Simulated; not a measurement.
Values are calculated unless marked as measured or tabulated.
Problem. These are the eigenvalues of the occupied orbitals of an atom or ion with whole-number occupations (eV). Level of theory: scalar-relativistic Kohn-Sham, PBEsol, spin-unpolarised, spherical densities, point nucleus (a radial shooting solver on a logarithmic mesh with Libxc functionals).

orbital  eigenvalue
1s        -119205.6
2s        -22393.23
2p        -18523.02
3s        -5685.535
3p        -4614.830
3d        -3704.870
4s        -1469.416
4p        -1120.018
4d        -774.9346
4f        -411.0464
5s        -340.0271
5p        -231.2111
5d        -118.2868
6s         -62.1337
6p         -35.1942
5f         -16.6550
7s         -11.5254
6d         -10.9642
7p          -6.7481

Which element is it, and in what charge state? The configuration may be excited.

Solution. Z = 93, neptunium, charge +1: Np+ in [Rn] 5f3 6d1 7s1 7p1. The list shows which subshells hold electrons but not how many an open one holds; the 1s level, -4380.7 hartree, gives Z - s = 93.6 by -(Z - s)^2/2, which with screening and relativity narrows Z to a few neighbours, and the depths of the outer levels then fix element, charge and occupations together.

Timing: the calculation behind this took 0.24 s (wall time) on one thread (processor not recorded).
